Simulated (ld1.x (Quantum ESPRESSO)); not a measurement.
Logarithmic derivatives: phosphorus (P), ultrasoft

* Element: P
* Generator: ld1.x (Quantum ESPRESSO) 7.5
* Type: ultrasoft
* Functional: PBE
* Relativity: scalar-relativistic
* Frozen core: [Ne]
* Valence charge: 5
* Reference configuration: 3s2 3p3
* Partial waves: 3s (bound): rcut 1.35, rcutus 1.45 bohr; 3s channel at -0.6 Ry: rcut 1.35, rcutus 1.45 bohr; 3p (bound): rcut 2.05, rcutus 2.30 bohr; 3p channel at 4.8 Ry: rcut 2.05, rcutus 2.30 bohr; 3d channel at 0.35 Ry: rcut 1.65, rcutus 2.05 bohr
* Local potential: all-electron potential smoothed inside 1.50 bohr (lloc = -1)
* Core correction: none
* Augmentation charge: built from norm-conserving waves at rcut, not smoothed further

The phase is arctan(r·u′/u) with u = r·R(r), unwrapped; energies in Ry, scanned from -3 to 5 Ry. A pole is an energy at which the radial function vanishes at the test radius. The pseudo phase is shifted by a multiple of π to meet the all-electron one at the reference energy, and phase errors are pseudo minus all-electron; the curves can meet again beyond the range given. Levels narrower than the energy grid can be missing from the lists of poles.

For each channel, where are the poles, and over which energies does the pseudopotential scatter like the atom?

```
channel  radius (bohr)  reference energy (Ry)  poles, all-electron  poles, pseudo  unbroken range about the reference energy with phases within 0.05 rad  phase error 1 Ry above the reference energy (rad)
      s           2.49                  -1.03                -0.19          -0.19                                                        the whole range                                             +0.000
      p           2.49                  -0.40                 0.77           0.93                                                              below 1.4                                             +0.023
      d           2.49                   0.35                 1.99           2.04                                                              below 3.2                                             +0.007
```

A Bessel basis up to 400 Ry misses an occupied level by 0.42 Ry, so cutoffs and ghosts were not judged.

Phases in the p channel:

| E (Ry) | all-electron | pseudo |
| --- | --- | --- |
| -3.00 | 1.301 | 1.308 |
| -2.52 | 1.264 | 1.273 |
| -2.04 | 1.207 | 1.218 |
| -1.56 | 1.103 | 1.117 |
| -1.08 | 0.848 | 0.866 |
| -0.60 | -0.099 | -0.091 |
| -0.12 | -1.165 | -1.159 |
| 0.36 | -1.460 | -1.442 |
| 0.84 | -1.585 | -1.556 |
| 1.32 | -1.667 | -1.622 |
| 1.80 | -1.738 | -1.670 |
| 2.28 | -1.820 | -1.711 |
| 2.76 | -1.939 | -1.752 |
| 3.24 | -2.170 | -1.797 |
| 3.72 | -2.772 | -1.851 |
| 4.20 | -3.780 | -1.924 |
| 4.68 | -4.252 | -2.033 |

Time and hardware: the run behind this took 1.6 s of wall time on one thread (processor not recorded).
